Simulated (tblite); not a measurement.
Compound: C₅H₆GaN.
Numbering: `[CH3:1][C:2]#[C:3][C@H:4]1[C:5]#[N+:6][GaH2-:7]1` (hydrogens: H8, H9, H10 on C1; H11 on C4; H12, H13 on Ga7)
Bond orders are those of one Lewis drawing.

Computed with GFN2-xTB (tblite), gas phase: L-BFGS steps from a force-field or distance-geometry start until the largest atomic force falls under 0.01 eV/Å.

Step 7: E = -482.8619 eV
```
atom  x, y, z in Å  |  force x, y, z in eV/Å
C1      0.0956   -1.6974    0.3454    0.036  -0.059   0.069
C2     -0.3807   -0.7770   -0.6609    0.028  -0.062   0.056
C3     -0.7459   -0.0164   -1.5167   -0.005  -0.147  -0.074
C4     -1.2716    0.8447   -2.5306    0.060   0.192   0.076
C5     -2.6041    0.6424   -2.8710   -0.029  -0.073  -0.016
N6     -3.7523    0.9327   -2.8442   -0.145   0.039  -0.043
Ga7    -2.6313    2.4162   -1.7606    0.124  -0.041  -0.022
H8      1.1679   -1.8512    0.2425    0.068   0.030  -0.036
H9     -0.1074   -1.3189    1.3456   -0.026   0.070   0.026
H10    -0.4011   -2.6605    0.2345   -0.047  -0.016  -0.040
H11    -0.6078    1.0658   -3.3617    0.152  -0.103  -0.116
H12    -2.8973    2.1951   -0.2852   -0.111   0.060   0.129
H13    -2.5874    3.6645   -2.6314   -0.107   0.110  -0.009
```

Step 8: E = -482.8699 eV
```
atom  x, y, z in Å  |  force x, y, z in eV/Å
C1      0.0961   -1.6965    0.3466    0.047  -0.079   0.063
C2     -0.3797   -0.7788   -0.6602    0.024  -0.049   0.051
C3     -0.7422   -0.0283   -1.5250   -0.049  -0.094  -0.046
C4     -1.2682    0.8424   -2.5294   -0.014   0.216   0.031
C5     -2.6059    0.6484   -2.8665   -0.041  -0.128  -0.078
N6     -3.7574    0.9251   -2.8528    0.016   0.061   0.002
Ga7    -2.6217    2.4207   -1.7560    0.111   0.017   0.033
H8      1.1682   -1.8494    0.2394    0.065   0.023  -0.004
H9     -0.1090   -1.3148    1.3455   -0.009   0.044   0.015
H10    -0.4018   -2.6582    0.2312   -0.041  -0.035  -0.006
H11    -0.5990    1.0541   -3.3600    0.082  -0.078  -0.117
H12    -2.9068    2.1989   -0.2719   -0.083   0.085  -0.008
H13    -2.5958    3.6764   -2.6354   -0.107   0.016   0.065
```

Step 9: E = -482.8743 eV
```
atom  x, y, z in Å  |  force x, y, z in eV/Å
C1      0.0973   -1.6976    0.3486    0.032  -0.053   0.023
C2     -0.3789   -0.7805   -0.6591    0.013  -0.022   0.021
C3     -0.7411   -0.0371   -1.5302   -0.075  -0.037  -0.034
C4     -1.2664    0.8456   -2.5280   -0.032   0.142   0.002
C5     -2.6080    0.6495   -2.8653    0.004  -0.113  -0.094
N6     -3.7598    0.9222   -2.8575    0.088   0.055   0.019
Ga7    -2.6140    2.4229   -1.7532    0.108   0.052   0.064
H8      1.1698   -1.8480    0.2376    0.046   0.010   0.022
H9     -0.1101   -1.3115    1.3458    0.008   0.014   0.001
H10    -0.4030   -2.6576    0.2292   -0.021  -0.040   0.023
H11    -0.5926    1.0460   -3.3613    0.001  -0.069  -0.067
H12    -2.9137    2.2026   -0.2645   -0.066   0.095  -0.083
H13    -2.6027    3.6835   -2.6364   -0.106  -0.033   0.102
```

Step 10: E = -482.8780 eV
```
atom  x, y, z in Å  |  force x, y, z in eV/Å
C1      0.0989   -1.6996    0.3506    0.005  -0.005  -0.030
C2     -0.3781   -0.7821   -0.6581   -0.003   0.010  -0.024
C3     -0.7418   -0.0452   -1.5349   -0.083   0.013  -0.009
C4     -1.2652    0.8513   -2.5266   -0.022   0.021  -0.018
C5     -2.6095    0.6479   -2.8665    0.065  -0.049  -0.081
N6     -3.7603    0.9211   -2.8609    0.110   0.035   0.023
Ga7    -2.6054    2.4256   -1.7499    0.110   0.052   0.065
H8      1.1722   -1.8467    0.2366    0.017  -0.006   0.044
H9     -0.1108   -1.3086    1.3462    0.023  -0.017  -0.015
H10    -0.4045   -2.6581    0.2281    0.008  -0.033   0.049
H11    -0.5873    1.0379   -3.3640   -0.074  -0.058  -0.004
H12    -2.9208    2.2077   -0.2601   -0.054   0.095  -0.118
H13    -2.6105    3.6886   -2.6350   -0.102  -0.057   0.117
```

**Question.** Estimate the geometry and energy of step 11. (The exact step hangs on the optimiser's Hessian estimate; all steps are aligned on step 10, rigid shifts and turns removed.)

**Answer.** E = -482.8812 eV, largest force 0.155 eV/Å
```
atom  x, y, z in Å  |  force x, y, z in eV/Å
C1      0.1003   -1.7014    0.3517   -0.018   0.034  -0.066
C2     -0.3776   -0.7831   -0.6579   -0.013   0.024  -0.054
C3     -0.7440   -0.0512   -1.5385   -0.073   0.046   0.021
C4     -1.2645    0.8565   -2.5256    0.003  -0.084  -0.026
C5     -2.6096    0.6451   -2.8694    0.090   0.033  -0.046
N6     -3.7586    0.9214   -2.8629    0.095   0.014   0.015
Ga7    -2.5966    2.4288   -1.7460    0.114   0.016   0.036
H8      1.1745   -1.8457    0.2368   -0.012  -0.017   0.052
H9     -0.1109   -1.3066    1.3461    0.032  -0.038  -0.029
H10    -0.4055   -2.6592    0.2283    0.034  -0.019   0.062
H11    -0.5847    1.0307   -3.3665   -0.108  -0.043   0.034
H12    -2.9274    2.2136   -0.2593   -0.049   0.087  -0.110
H13    -2.6186    3.6912   -2.6314   -0.096  -0.053   0.110
```

The energy changes by -0.0032 eV. The first-order estimate −F·Δx gives -0.0043 eV and the mean of the old and new forces, exact on a quadratic surface, -0.0032 eV. The step makes an angle of 55° with the force vector and moves no atom by more than 0.010 Å.

The cost below is that of the whole relaxation. The run took 0.36 s of wall time on one thread of an Arm Neoverse N1, on a shared host.
